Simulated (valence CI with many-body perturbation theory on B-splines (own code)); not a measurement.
## Hs LXXVI: electric-dipole lines

Method: valence CI with perturbative core correlation (CI+MBPT): five valence electrons over a frozen Dirac-Fock core [Ar] 3d10, a basis of 9 s, 9 p, 8 d, 6 f, 3 g, 1 h functions for each j, with the one-electron correlation potential Σ1, the two-electron term Σ2, the three-electron term Σ3, Breit, model QED; selected CI, second order for the rest (own B-spline code, finite nucleus).

The last digits are not significant, and no measured levels were compared; by estimate large intervals hold to a few tenths of a per cent, small ones and those within an open d or f shell to about a per cent. Among the levels kept, up to 560 cm⁻¹ of a level comes from second order outside the variational space, and about a tenth of that is noise between levels of different J, which matters for small intervals.

Lines 101 to 150 of 238 in falling wavelength, among levels below 12342 × 10³ cm⁻¹, chosen from the strongest by gf and those to the six lowest levels. Wavelengths and rates use the calculated energies. Electric multipoles are in the length gauge, E1 and E2 with the static RPA response of the core. Weak lines are less certain than strong ones. Lines between different terms over intervals too small for the method are left out, as are lines whose strength nearly cancels. Where a level lies close to another of its J and parity, the split of strength between their lines is uncertain. The highest levels of a list are the least certain.

Levels are named by their leading jj configuration (3d3/2^4 stands for four electrons in 3d with j = 3/2), which in mixed levels can hold well under half, so a name can repeat and another be missing. Letters in brackets count levels of one name in rising energy.

```tsv
λ vac (nm)	Upper	Lower	A (s⁻¹)	S (a.u.) with core polarisation	S without
2.918	(4s^2 4p1/2 4p3/2 4d5/2) J=3/2 [a]	(4s^2 4p1/2 4p3/2^2) J=5/2	1.23e+11	6.06e-03	6.30e-03
2.914	(4s^2 4p1/2 4p3/2 4f5/2) J=5/2 [a]	(4s^2 4p1/2 4p3/2 4d3/2) J=5/2 [b]	1.00e+11	7.35e-03	7.63e-03
2.914	(4s^2 4p1/2 4p3/2 4f5/2) J=5/2 [b]	(4s^2 4p1/2 4p3/2 4d3/2) J=3/2 [b]	6.78e+10	4.97e-03	5.16e-03
2.902	(4s^2 4p1/2 4p3/2 4f5/2) J=7/2 [b]	(4s^2 4p1/2 4p3/2 4d3/2) J=5/2 [b]	3.29e+10	3.17e-03	3.30e-03
2.899	(4s^2 4p1/2 4d3/2 4d5/2) J=5/2 [a]	(4s^2 4p1/2 4p3/2 4d3/2) J=7/2	6.08e+10	4.38e-03	4.56e-03
2.896	(4s^2 4p1/2 4p3/2 4d5/2) J=5/2 [a]	(4s^2 4p1/2 4p3/2^2) J=5/2	8.08e+11	5.81e-02	6.03e-02
2.894	(4s^2 4p1/2 4d3/2 4d5/2) J=9/2	(4s^2 4p1/2 4p3/2 4d3/2) J=7/2	3.64e+11	4.36e-02	4.53e-02
2.884	(4s^2 4p1/2 4p3/2 4f5/2) J=5/2 [b]	(4s^2 4p1/2 4p3/2 4d3/2) J=5/2 [b]	4.06e+11	2.88e-02	2.99e-02
2.857	(4s^2 4p1/2 4d3/2 4d5/2) J=7/2 [a]	(4s^2 4p1/2 4p3/2 4d3/2) J=5/2 [a]	4.90e+11	4.51e-02	4.68e-02
2.854	(4s^2 4p1/2 4p3/2 4d5/2) J=3/2 [a]	(4s^2 4p1/2 4p3/2^2) J=3/2	1.12e+12	5.15e-02	5.35e-02
2.853	(4s^2 4p1/2 4p3/2 4f5/2) J=3/2 [b]	(4s^2 4p1/2 4p3/2 4d3/2) J=3/2 [b]	7.55e+11	3.46e-02	3.60e-02
2.849	(4s 4p1/2^2 4p3/2 4d5/2) J=5/2 [a]	(4s 4p1/2^2 4p3/2^2) J=5/2	1.21e+12	8.27e-02	8.59e-02
2.849	(4s^2 4p1/2 4d3/2 4d5/2) J=5/2 [a]	(4s^2 4p1/2 4p3/2 4d3/2) J=3/2 [a]	4.07e+11	2.79e-02	2.90e-02
2.844	(4s 4p1/2^2 4p3/2 4d5/2) J=1/2	(4s 4p1/2^2 4p3/2^2) J=3/2	1.54e+11	3.49e-03	3.63e-03
2.839	(4s^2 4p1/2 4p3/2 4d5/2) J=7/2 [a]	(4s^2 4p1/2^2 4f5/2) J=5/2	2.76e+08	2.49e-05	2.59e-05
2.837	(4s^2 4p1/2 4d3/2 4d5/2) J=5/2 [a]	(4s^2 4p1/2 4p3/2 4d3/2) J=5/2 [a]	8.78e+11	5.94e-02	6.17e-02
2.834	(4s 4p1/2^2 4p3/2 4d5/2) J=1/2	(4s 4p1/2^2 4p3/2^2) J=1/2	1.84e+12	4.13e-02	4.29e-02
2.832	(4s^2 4p1/2 4p3/2 4d5/2) J=5/2 [a]	(4s^2 4p1/2 4p3/2^2) J=3/2	3.25e+11	2.19e-02	2.27e-02
2.832	(4s^2 4p1/2^2 4d5/2) J=5/2	(4s^2 4p1/2^2 4p3/2) J=3/2	1.73e+12	1.16e-01	1.21e-01
2.822	(4s 4p1/2^2 4p3/2 4d5/2) J=3/2 [b]	(4s 4p1/2^2 4p3/2^2) J=3/2	2.24e+11	9.95e-03	1.03e-02
2.818	(4s^2 4p1/2 4p3/2 4d5/2) J=3/2 [b]	(4s^2 4p1/2 4p3/2^2) J=1/2	1.74e+12	7.69e-02	7.99e-02
2.816	(4s^2 4p1/2 4d3/2 4d5/2) J=3/2 [b]	(4s^2 4p1/2 4p3/2 4d3/2) J=1/2 [b]	1.62e+12	7.15e-02	7.43e-02
2.814	(4s^2 4p1/2 4d3/2 4d5/2) J=3/2 [a]	(4s^2 4p1/2 4p3/2 4d3/2) J=1/2 [a]	4.43e+11	1.95e-02	2.03e-02
2.814	(4s^2 4p1/2 4d3/2 4d5/2) J=3/2 [a]	(4s^2 4p1/2 4p3/2 4d3/2) J=3/2 [a]	1.17e+12	5.16e-02	5.37e-02
2.812	(4s^2 4p1/2 4d3/2 4d5/2) J=5/2 [b]	(4s^2 4p1/2 4p3/2 4d3/2) J=3/2 [b]	2.10e+12	1.38e-01	1.44e-01
2.812	(4s 4p1/2^2 4p3/2 4d5/2) J=3/2 [b]	(4s 4p1/2^2 4p3/2^2) J=1/2	1.44e+12	6.34e-02	6.58e-02
2.810	(4s^2 4p1/2 4p3/2 4f5/2) J=1/2	(4s^2 4p1/2 4p3/2 4d3/2) J=1/2 [b]	8.88e+11	1.95e-02	2.02e-02
2.809	(4s^2 4p1/2 4d3/2 4d5/2) J=3/2 [b]	(4s^2 4p1/2 4p3/2 4d3/2) J=3/2 [b]	1.00e+11	4.38e-03	4.55e-03
2.806	(4s^2 4p1/2 4p3/2 4d5/2) J=1/2	(4s^2 4p1/2 4p3/2^2) J=1/2	2.16e+12	4.72e-02	4.90e-02
2.803	(4s^2 4p1/2 4p3/2 4f5/2) J=1/2	(4s^2 4p1/2 4p3/2 4d3/2) J=3/2 [b]	1.95e+11	4.25e-03	4.42e-03
2.802	(4s^2 4p1/2 4d3/2 4d5/2) J=3/2 [a]	(4s^2 4p1/2 4p3/2 4d3/2) J=5/2 [a]	2.24e+11	9.73e-03	1.01e-02
2.798	(4s 4p1/2^2 4p3/2 4d5/2) J=7/2 [a]	(4s 4p1/2^2 4p3/2^2) J=5/2	1.71e+12	1.48e-01	1.53e-01
2.798	(4s^2 4p1/2 4p3/2 4d5/2) J=5/2 [b]	(4s^2 4p1/2 4p3/2^2) J=5/2	5.28e+11	3.43e-02	3.56e-02
2.797	(4s^2 4p1/2 4d3/2 4d5/2) J=1/2	(4s^2 4p1/2 4p3/2 4d3/2) J=1/2 [a]	1.65e+12	3.57e-02	3.71e-02
2.797	(4s^2 4p1/2 4d3/2 4d5/2) J=1/2	(4s^2 4p1/2 4p3/2 4d3/2) J=3/2 [a]	4.53e+11	9.79e-03	1.02e-02
2.795	(4s 4p1/2^2 4p3/2 4d5/2) J=5/2 [b]	(4s 4p1/2^2 4p3/2^2) J=3/2	2.86e+12	1.85e-01	1.92e-01
2.781	(4s 4p1/2^2 4p3/2 4d5/2) J=3/2 [a]	(4s 4p1/2^2 4p3/2^2) J=5/2	2.59e+11	1.10e-02	1.14e-02
2.777	(4s^2 4p1/2 4p3/2 4d5/2) J=7/2 [b]	(4s^2 4p1/2 4p3/2^2) J=5/2	2.92e+12	2.47e-01	2.56e-01
2.760	(4s^2 4p1/2 4p3/2 4d5/2) J=3/2 [a]	(4s^2 4p1/2^2 4f5/2) J=5/2	7.59e+09	3.15e-04	3.28e-04
2.750	(4s^2 4p1/2 4p3/2 4d5/2) J=3/2 [b]	(4s^2 4p1/2 4p3/2^2) J=5/2	2.24e+11	9.18e-03	9.55e-03
2.740	(4s^2 4p1/2 4p3/2 4d5/2) J=5/2 [a]	(4s^2 4p1/2^2 4f5/2) J=5/2	5.22e+10	3.18e-03	3.30e-03
2.739	(4s^2 4p1/2 4p3/2 4d5/2) J=5/2 [b]	(4s^2 4p1/2 4p3/2^2) J=3/2	3.10e+12	1.89e-01	1.96e-01
2.738	(4s^2 4p1/2 4p3/2 4f5/2) J=7/2 [b]	(4s^2 4p1/2 4p3/2 4d3/2) J=7/2	9.00e+10	7.29e-03	7.57e-03
2.732	(4s 4p1/2^2 4p3/2 4d5/2) J=7/2 [b]	(4s 4p1/2^2 4p3/2^2) J=5/2	1.19e+12	9.55e-02	9.92e-02
2.725	(4s^2 4p1/2 4d3/2 4d5/2) J=7/2 [b]	(4s^2 4p1/2 4p3/2 4d3/2) J=5/2 [b]	2.86e+12	2.29e-01	2.38e-01
2.714	(4s^2 4p1/2^2 4f5/2) J=5/2	(4s^2 4p1/2^2 4d3/2) J=3/2	1.25e+12	7.43e-02	7.71e-02
2.703	(4s^2 4p1/2 4p3/2 4f5/2) J=5/2 [a]	(4s^2 4p1/2 4p3/2 4d3/2) J=3/2 [a]	1.65e+12	9.63e-02	1.00e-01
2.693	(4s^2 4p1/2 4p3/2 4d5/2) J=3/2 [b]	(4s^2 4p1/2 4p3/2^2) J=3/2	7.37e+08	2.84e-05	2.94e-05
2.692	(4s^2 4p1/2 4p3/2 4f5/2) J=7/2 [a]	(4s^2 4p1/2 4p3/2 4d3/2) J=5/2 [a]	2.11e+12	1.63e-01	1.69e-01
2.689	(4s^2 4p1/2 4p3/2 4f5/2) J=3/2 [a]	(4s^2 4p1/2 4p3/2 4d3/2) J=1/2 [a]	1.25e+12	4.80e-02	4.99e-02
```

Timing: the calculation behind this took 4.3 min (wall time) on one thread of Arm Neoverse V1. The host was shared with other jobs.
